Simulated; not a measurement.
All-electron atom: Sg in [Rn] 5f14 6d(up 4, down 0) 7s2.

Calculated with a radial shooting solver on a logarithmic mesh with Libxc functionals: scalar-relativistic Kohn-Sham, BLYP, spin-polarised, spherical densities, finite nucleus; Fermi nuclear charge, rms radius 5.97 fm (estimated from 0.836 A^(1/3) + 0.57 fm).

Energy parts (hartree):
part                        energy
total                  -40455.9681
kinetic                 51252.7981
electron-nucleus      -105768.3554
Hartree                 14675.2804
exchange-correlation     -615.6912

Orbitals (lengths in bohr, moments of r in powers of bohr):
| orbital | occ. | eigenvalue (hartree) | <r^4> |
|---|---|---|---|
| 1s down | 1 | -6089.809 | 8.797e-08 |
| 1s up | 1 | -6089.809 | 8.797e-08 |
| 2s up | 1 | -1207.103 | 0.00001112 |
| 2s down | 1 | -1207.100 | 0.00001112 |
| 2p up | 3 | -940.9535 | 0.00001216 |
| 2p down | 3 | -940.9510 | 0.00001216 |
| 3s up | 1 | -318.1824 | 0.0003926 |
| 3s down | 1 | -318.1817 | 0.0003926 |
| 3p up | 3 | -246.5151 | 0.0005379 |
| 3p down | 3 | -246.5143 | 0.0005379 |
| 3d up | 5 | -197.7029 | 0.0004270 |
| 3d down | 5 | -197.7012 | 0.0004270 |
| 4s up | 1 | -87.74259 | 0.007440 |
| 4s down | 1 | -87.74043 | 0.007440 |
| 4p up | 3 | -64.48877 | 0.01138 |
| 4p down | 3 | -64.48683 | 0.01138 |
| 4d up | 5 | -45.88955 | 0.01388 |
| 4d down | 5 | -45.88722 | 0.01388 |
| 4f up | 7 | -27.82893 | 0.01323 |
| 4f down | 7 | -27.82675 | 0.01323 |
| 5s up | 1 | -21.25464 | 0.1137 |
| 5s down | 1 | -21.24931 | 0.1137 |
| 5p up | 3 | -13.65078 | 0.2005 |
| 5p down | 3 | -13.64622 | 0.2005 |
| 5d up | 5 | -7.07997 | 0.3664 |
| 5d down | 5 | -7.07552 | 0.3653 |
| 6s up | 1 | -3.31980 | 2.448 |
| 6s down | 1 | -3.29411 | 2.399 |
| 6p up | 3 | -1.48689 | 6.821 |
| 6p down | 3 | -1.43711 | 6.651 |
| 5f up | 7 | -1.07510 | 1.500 |
| 5f down | 7 | -1.06188 | 1.438 |
| 7s up | 1 | -0.26362 | 155.8 |
| 7s down | 1 | -0.21430 | 198.4 |
| 6d up | 4 | -0.15056 | 86.08 |
| 6d down | 0 | -0.08983 | 138.5 |

The highest occupied level is 6d up at -4.097 eV. For comparison, the ionisation energy in NIST's Atomic Spectra Database is 7.8 eV (semi-empirical). In exact Kohn-Sham theory the highest level is minus the ionisation energy, but local and semilocal functionals leave it too shallow, through self-interaction and a potential that decays too fast; potentials with the right tail come closer.

Beside tabulated values, note that scalar-relativistic runs lack spin-orbit coupling.

Timing: the calculation behind this took 0.4 s of wall time on one thread (processor not recorded).
